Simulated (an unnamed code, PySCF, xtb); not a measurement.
Noncovalent pair: GeH3I (SMILES [GeH3][I]) (first 5 atoms) with CH4 (SMILES C); geometry from B3LYP-D3(BJ)/def2-TZVP, rigid monomers moved along the line of their centres of mass till Ge1···C6 is 3.51 Å.
(charge 0, multiplicity 1):
| atom | x (Å) | y (Å) | z (Å) |
|---|---|---|---|
| Ge | -0.9660 | 1.1365 | 0.7584 |
| I | 0.2171 | -0.9970 | 0.0510 |
| H | 0.0675 | 2.0284 | 1.4540 |
| H | -1.5092 | 1.7979 | -0.5139 |
| H | -2.0998 | 0.7416 | 1.7102 |
| C | 0.0613 | -0.0457 | 3.8973 |
| H | 0.4413 | -0.6348 | 3.0641 |
| H | 0.4403 | -0.4538 | 4.8332 |
| H | 0.3906 | 0.9876 | 3.7945 |
| H | -1.0275 | -0.0824 | 3.9015 |

Interaction energies are E(AB) − E(A) − E(B) at the monomers' geometry in the complex; basis-set methods are counterpoise corrected.

Cores are frozen in the correlated methods. Filled d and f shells under p-block atoms count as core. CBS: X⁻³ extrapolation of the correlation energy, Hartree–Fock from the larger set.

Codes used: unnamed code (Gaussian basis) for Hartree–Fock, density functionals and correlated methods; PySCF for the dispersion terms; xtb for the GFN methods. Each number belongs to the level named beside it. In def2 rows elements past Kr take small-core potentials, without spin–orbit coupling.

```csv
level,interaction energy (kJ/mol)
GFN-FF,-3.3
GFN2-xTB,-4.7
r2SCAN-D3(BJ)/def2-TZVPPD,-0.6
B3LYP/def2-TZVPPD,9.7
wB97M-V/def2-TZVPPD,-1.8
MP2/def2-TZVPPD,0.3
"MP2/CBS(def2-SVPD, def2-TZVPPD)",-0.6
CCSD/def2-SVPD,…
"MP2/CBS(def2-SVPD, def2-TZVPPD) + ΔCCSD(T)/def2-SVPD",…
```

Q: Complete the blanks.

A: 
- CCSD/def2-SVPD, interaction energy (kJ/mol): 4.4
- MP2/CBS(def2-SVPD, def2-TZVPPD) + ΔCCSD(T)/def2-SVPD, interaction energy (kJ/mol): -0.1

The unnamed code is a first-principles code.
